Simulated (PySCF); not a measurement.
Ge(H)2(Et)(OH) (C₂H₈GeO), SMILES [CH2](C)[GeH2][OH]. Atoms are numbered in the order given.

```xyz
12

Ge     0.5274     0.4098     0.1792
O      1.3398    -1.1590    -0.2237
C     -1.3061     0.4027    -0.5487
C     -2.1197    -0.8076    -0.0814
H      1.4245     1.4783    -0.4948
H      0.4974     0.5925     1.7310
H      1.0455    -1.8608     0.3844
H     -1.2141     0.4183    -1.6551
H     -1.7917     1.3586    -0.2566
H     -2.2541    -0.8124     1.0208
H     -3.1322    -0.8290    -0.5351
H     -1.6142    -1.7563    -0.3581
```
Charge 0, spin multiplicity 1.

Geometry optimised at PBE-D3(BJ)/def2-SVP. The structure was generated by enumeration, and PubChem lists no compound with its InChIKey, so it may never have been made. The values are those of a single conformer.

All values below come from PBE0/def2-TZVP in PySCF.

ESP charges are fitted to the potential on shells at 1.4 to 2.0 van der Waals radii. Atomic charges (e):

```csv
atom,IAO,meta-Löwdin,ESP fit,Löwdin,Mulliken
Ge1,0.85,0.73,0.43,0.40,0.36
O2,-0.77,-0.74,-0.64,-0.28,[?]
C3,-0.51,-0.41,-0.07,-0.47,-0.31
C4,-0.41,-0.33,-0.28,-0.35,[?]
H5,-0.10,-0.07,-0.07,-0.05,[?]
H6,-0.12,-0.09,-0.10,-0.06,[?]
H7,0.35,0.33,0.39,0.17,[?]
H8,0.15,0.12,0.06,0.14,0.13
H9,0.15,0.12,0.03,0.14,0.13
H10,0.14,0.11,0.08,0.12,0.13
H11,0.15,0.12,0.08,0.12,0.13
H12,0.14,0.11,0.08,0.12,0.13
```

Fill in the missing entries. (An estimate is asked for; the answer gives what the named calculation found.)


- O2, Mulliken: -0.59
- C4, Mulliken: -0.40
- H5, Mulliken: 0.00
- H6, Mulliken: -0.02
- H7, Mulliken: 0.31
